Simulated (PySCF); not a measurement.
Geometry:
```tsv
atom	x (Å)	y (Å)	z (Å)
Al1	0.009	0.112	-2.787
Sb2	0.005	-0.027	-0.076
C3	1.148	1.471	0.930
C4	-1.889	0.205	0.882
C5	0.727	-1.798	0.878
H6	1.064	1.347	2.018
H7	0.774	2.462	0.637
H8	2.201	1.386	0.626
H9	-2.322	1.172	0.591
H10	-2.562	-0.598	0.553
H11	-1.771	0.165	1.974
H12	0.130	-2.657	0.544
H13	1.776	-1.959	0.594
H14	0.649	-1.693	1.969
F15	1.642	-0.030	-3.104
F16	-0.658	1.632	-2.974
F17	-0.951	-1.190	-3.195
```

Geometry: PBE0-D3(BJ)/def2-SVP; GIAO shifts from PySCF 2.14, gas phase, scalar relativity only through the core potential, averaged over equivalent atoms.

At PBE0/pcSseg-1 (pcSseg-2 on Al, def2-TZVP on Sb) (240 basis functions, 59 s wall time on 1 thread of an Arm Neoverse V2, shared host):
| atoms | δ (ppm) |
| --- | --- |
| Al1 | 71.0 |
| C3/C4/C5 | 1.8 |
| H6/H7/H8/H9/H10/H11/H12/H13/H14 | 0.85 |
| F15/F16/F17 | -174.6 |

Scale: [Al(H2O)6]3+ for $^{27}$Al (576.18 ppm); $^{13}$C (184.41 ppm), $^{1}$H (31.27 ppm) vs TMS; CFCl3 for $^{19}$F (177.25 ppm) (reference shieldings calculated alike).

What do these become at PBE/pcSseg-1 (pcSseg-2 on Al, def2-TZVP on Sb)?

Results:


```csv
atoms,"δ at PBE/pcSseg-1 (pcSseg-2 on Al, def2-TZVP on Sb)",change
Al1,70.4,-0.6
C3/C4/C5,3.3,+1.5
H6/H7/H8/H9/H10/H11/H12/H13/H14,0.84,-0.01
F15/F16/F17,-188.8,-14.2
```

Shifts are taken against calculated references (same method and geometry level): [Al(H2O)6]3+ for $^{27}$Al (σref 560.82); TMS for $^{13}$C (σref 180.03), $^{1}$H (σref 31.20); $^{19}$F (σref 144.73) against CFCl3.

The largest change is at F15/F16/F17 (fluorine bonded to Al). Cost: 240 basis functions, 54 s wall time on 1 thread of an Arm Neoverse V2, shared host.

Sb is described by an effective core potential, so it has no shielding of its own here; spin–orbit effects on the atoms bonded to it, which can be large, are absent, and the values of these neighbours are rough. Unscaled 19F shifts against computed CFCl3 carry errors that often reach 10 to 50 ppm.
